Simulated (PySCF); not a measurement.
Input for PySCF:
```python
from pyscf import gto, scf, dft, solvent

mol = gto.M(
    atom='''
B     0.88257673   -1.16393495   -0.64767603
H     1.40654824   -1.85602670    0.17181090
H     1.64607713   -0.76040016   -1.47186437
C    -0.46459826   -1.83603183   -1.29181892
H    -0.97082065   -1.16209271   -1.98100142
H    -1.18328430   -2.12886637   -0.52814705
H    -0.19652675   -2.73038923   -1.84769267
C    -0.53902934    2.08281248    1.31057453
C    -0.00913608    0.94154390    0.62615603
N     0.42726024    0.02820069    0.08065843
H    -1.59323592    1.91946692    1.53574656
H    -0.44072800    2.96920721    0.68337416
H     0.00484696    2.24142373    2.24207511
''',
    basis='6-31g',
    verbose=4,
)

mf = dft.RKS(mol)
mf.xc = 'pbe'
mf = mf.PCM()
mf.with_solvent.method = 'IEF-PCM'
mf.with_solvent.eps = 4.7113
mf.kernel()
```

Predict the Mulliken (on the basis functions themselves) charges in atom order from PBE/6-31G, IEF-PCM(chloroform) run with PySCF.

B1 0.12, H2 -0.10, H3 -0.10, C4 -0.58, H5 0.12, H6 0.12, H7 0.13, C8 -0.50, C9 0.20, N10 -0.17, H11 0.25, H12 0.25, H13 0.25

Give the HOMO-LUMO gap at the level PBE/6-31G, IEF-PCM(chloroform).

5.34 eV

What is the computed HOMO energy (PBE/6-31G, IEF-PCM(chloroform))?

-6.17 eV

Predict the total energy from PBE/6-31G, IEF-PCM(chloroform).

-198.3965 Eh

Estimate the dipole moment that PBE/6-31G, IEF-PCM(chloroform) returns for this input.

7.87 D

What is the computed nuclear repulsion energy (PBE/6-31G, IEF-PCM(chloroform))?

151.7704 Eh

Roughly what does it cost on one core?

roughly 50 core-seconds.
